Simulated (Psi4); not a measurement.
Two rigid molecules brought together: F2 ··· ClF (SMILES FF and FCl). Monomers: optimised at B3LYP-D3(BJ) (def2-TZVP), held rigid. Orientation: lowest of the rigid-body minima from ten starts at GFN2-xTB. The monomers approach along the line of their centres of mass (distance R); nothing else relaxes.

SCS-MP2/aug-cc-pVTZ = DF-SCS-MP2/aug-cc-pVTZ, frozen core, counterpoise-corrected (Psi4); PBE/def2-TZVP, counterpoise-corrected (Psi4); CCSD(T)/aug-cc-pVDZ = DF-CCSD(T)/aug-cc-pVDZ, frozen core, counterpoise-corrected in Psi4 1.11.

Interaction energies in kcal/mol:

```tsv
R / Å	SCS-MP2/aug-cc-pVTZ	PBE/def2-TZVP
3.05	1.90	2.09
3.27	0.55	0.68
3.42	0.15	0.25
3.63	-0.09	-0.01
3.87	-0.15	-0.09
4.01	-0.15	-0.10
4.35	-0.11	-0.06
4.66	-0.07	-0.03
5.16	-0.04	0.00
5.82	-0.01	0.01
6.84	0.00	0.00
8.15	0.00	0.00
```

### Question
What does CCSD(T)/aug-cc-pVDZ give at the same points?

### Answer
3.05: 1.83; 3.27: 0.52; 3.42: 0.13; 3.63: -0.11; 3.87: -0.17; 4.01: -0.17; 4.35: -0.13; 4.66: -0.09; 5.16: -0.04; 5.82: -0.02; 6.84: 0.00; 8.15: 0.00 (kcal/mol).
